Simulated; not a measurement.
Kohn–Sham single points on CH6BNO, SMILES `BNCO`.

```yaml
crystal:
  periodic: [false, false, false]
  atoms:
    - {symbol: B, position_ang: [-1.087767, 0.980714, -0.543655]}
    - {symbol: N, position_ang: [-0.093618, 0.544142, 0.318993]}
    - {symbol: C, position_ang: [0.366089, -0.810080, 0.472672]}
    - {symbol: O, position_ang: [1.704825, -0.973934, 0.088670]}
    - {symbol: H, position_ang: [-1.641958, 0.172661, -1.233422]}
    - {symbol: H, position_ang: [-1.361510, 2.144327, -0.576459]}
    - {symbol: H, position_ang: [0.401937, 1.203237, 0.902055]}
    - {symbol: H, position_ang: [-0.310641, -1.449787, -0.103804]}
    - {symbol: H, position_ang: [0.330560, -1.113498, 1.521902]}
    - {symbol: H, position_ang: [1.775185, -0.748883, -0.843953]}
basis:
  gaussian: {orbitals: def2-TZVPP}
hamiltonian: {xc: {name: wB97M-V}}
output: {forces: true, orbitals: {seedname: orbitals}}
```

```sh
$ dft run in.yaml --threads 2 --pin off --events-out ev --progress --plain --max-ram 4352MiB
```

Output, abridged:

```
Functional definition: wB97M-V
1009 factors; their error is unknown
268 factors; integrals over basis functions are off by at most 1.4e-5 eV
mean field evaluation 1: about -5343.7682 eV, gradient 5.2e1 eV
mean field evaluation 2: about -5344.3650 eV, gradient 5.1e1 eV
mean field evaluation 4: about -5348.7040 eV, gradient 1.1e0 eV
mean field evaluation 8: about -5348.7135 eV, gradient 3.3e-2 eV
mean field evaluation 16: about -5348.7054 eV, gradient 6.1e-5 eV
mean field -5348.70539788 eV, -196.5612978892 hartree, gradient 6.1e-5 eV, S^2 0.000000; 0 other end points of the search recorded, 0 dependent functions left out
reference -5348.70544775 eV, -196.5612997220 hartree; 16, 16 occupied and 192, 192 virtual orbitals, 1009 factors
Total energy: -5348.70544775 eV, -196.5612997220 hartree
Atom 0 at    -1.087767     0.980714    -0.543655 Å, force    -0.147760     0.075930    -0.129985 eV/Å
Atom 1 at    -0.093618     0.544142     0.318993 Å, force     0.037438     0.207045     0.060397 eV/Å
Atom 2 at     0.366089    -0.810080     0.472672 Å, force    -0.240123    -0.269141     0.152441 eV/Å
Atom 3 at     1.704825    -0.973934     0.088670 Å, force     0.197825     0.007890    -0.141298 eV/Å
Atom 4 at    -1.641958     0.172661    -1.233422 Å, force     0.067068     0.088215     0.080322 eV/Å
Atom 5 at    -1.361510     2.144327    -0.576459 Å, force     0.034313    -0.141927     0.005769 eV/Å
Atom 6 at     0.401937     1.203237     0.902055 Å, force    -0.032402    -0.028920    -0.033240 eV/Å
Atom 7 at    -0.310641    -1.449787    -0.103804 Å, force     0.072676     0.049925     0.053325 eV/Å
Atom 8 at     0.330560    -1.113498     1.521902 Å, force    -0.002577     0.029664    -0.100672 eV/Å
Atom 9 at     1.775185    -0.748883    -0.843953 Å, force     0.013541    -0.018680     0.052940 eV/Å
Dipole moment:     0.041147     0.009740     0.030541 e Å
```

Run time 11 s (2 threads of an Arm Neoverse V1 on a shared host); peak host memory 0.53 GiB.

With the line `hamiltonian: {xc: pbe, dispersion: d4}` (abridged; 2.7 s):

```
Functional definition: PBE
mean field evaluation 16: about -5344.2284 eV, gradient 2.5e-4 eV
mean field -5344.22844525 eV, -196.3967729148 hartree, gradient 2.0e-5 eV, S^2 0.000000
Total energy: -5344.36624210 eV, -196.4018368555 hartree
Atom 0 force    -0.191908     0.108925    -0.165241 eV/Å
Atom 1 force    -0.125455     0.046253    -0.031612 eV/Å
Atom 2 force    -0.179128    -0.123252     0.051319 eV/Å
Atom 3 force     0.545508    -0.193861     0.330284 eV/Å
Atom 4 force    -0.050656    -0.087204    -0.063762 eV/Å
Atom 5 force    -0.021553     0.116881    -0.002712 eV/Å
Atom 6 force     0.186522     0.240029     0.219783 eV/Å
Atom 7 force    -0.190016    -0.137673    -0.114946 eV/Å
Atom 8 force    -0.006732    -0.073946     0.241228 eV/Å
Atom 9 force     0.033417     0.103848    -0.464341 eV/Å
Dipole moment:     0.078606    -0.007121     0.049057 e Å
```

Changing it to `hamiltonian: {xc: lda}` and no forces (abridged; 1.3 s):

```
Functional definition: SPW92
mean field evaluation 16: about -5305.6897 eV, gradient 1.7e-4 eV
mean field -5305.68972144 eV, -194.9805009373 hartree, gradient 5.8e-5 eV, S^2 0.000000
Total energy: -5305.68976073 eV, -194.9805023812 hartree
```

With the line `hamiltonian: {xc: {name: BHLYP}, dispersion: d4}` and no forces (abridged; 2.8 s):

```
Functional definition: BHLYP
mean field evaluation 16: about -5348.1054 eV, gradient 1.9e-5 eV
mean field -5348.10539890 eV, -196.5392483335 hartree, gradient 1.9e-5 eV, S^2 0.000000
Total energy: -5348.25327628 eV, -196.5446827270 hartree
```

Changing it to `hamiltonian: {xc: {name: B2PLYP}}` and no forces (abridged; 5.5 s):

```
Functional definition: B2PLYP
mean field evaluation 16: about -5340.2724 eV, gradient 1.9e-5 eV
mean field -5340.27244641 eV, -196.2513926388 hartree, gradient 9.6e-7 eV, S^2 0.000000
4 core orbitals not correlated: weight in the atoms' cores, before any rotation towards them, 1.000 or more for the frozen orbitals, at most 0.000 for the correlated occupied ones
second order -23.93160142 eV of doubles, -0.00000000 eV of singles
Total energy: -5346.73413943 eV, -196.4888554773 hartree
```

The same input with `hamiltonian: {xc: {name: wB97X-V}}` and no forces (abridged; 8.5 s):

```
Functional definition: wB97X-V
mean field evaluation 16: about -5349.3539 eV, gradient 3.5e-5 eV
mean field -5349.35386580 eV, -196.5851286460 hartree, gradient 3.5e-5 eV, S^2 0.000000
Total energy: -5349.35386377 eV, -196.5851285711 hartree
```
